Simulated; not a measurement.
Program: an electronic-structure code.

input.yaml

```yaml
crystal:
  periodic: [false, false, false]
  atoms:
    - { symbol: S, position_ang: [-2.138966, -0.725306, 0.173841] }
    - { symbol: C, position_ang: [-0.640481, -0.208632, 0.043738] }
    - { symbol: B, position_ang: [0.67867, 0.464533, -0.103055] }
    - { symbol: O, position_ang: [0.609069, -0.878608, 0.096976] }
    - { symbol: H, position_ang: [1.541608, 1.274314, -0.252899] }
basis:
  gaussian: { orbitals: def2-SVP }
hamiltonian:
  xc: pbe0
  dispersion: d4
neb:
  order_check: false
  images: 5
  f_tol: 0.05
  max_iterations: 8
  spring: 50.0
  final_atoms:
    - { symbol: S, position_ang: [-2.62116246, -0.67918181, 0.1830138] }
    - { symbol: C, position_ang: [-1.06810594, -0.40482578, 0.09013099] }
    - { symbol: B, position_ang: [0.27832529, -0.0746585, -0.00768737] }
    - { symbol: O, position_ang: [1.58443979, 0.0875596, -0.08096602] }
    - { symbol: H, position_ang: [1.87640332, 0.9974075, -0.22589041] }
  initial_path: idpp
  optimiser: quickmin
```

Run as:

```bash
$ dft run input.yaml --threads 1 --pin off --max-ram 2048MiB --backend cpu --events-out ev --progress --plain --runs-dir out
```

Task: What happens when this is run?

Result: The input was rejected before any iteration.

```
Error: YAML parse error: error: line 27 column 14: unknown variant `quickmin`, expected one of quadratic_models, fire, lbfgs
  --> <input>:27:14
   |
25 |     - { symbol: H, position_ang: [1.87640332, 0.9974075, -0.22589041] }
26 |   initial_path: idpp
27 |   optimiser: quickmin
   |              ^ unknown variant `quickmin`, expected one of quadratic_models, fire, lbfgs
```

Time and hardware: the PBE0-D4/def2-SVP path search behind this (5 atoms in its input) lasted 0.02 s of wall time on one thread of Intel Xeon 6975P-C (Granite Rapids). The host was shared with other jobs. The program was a development build.
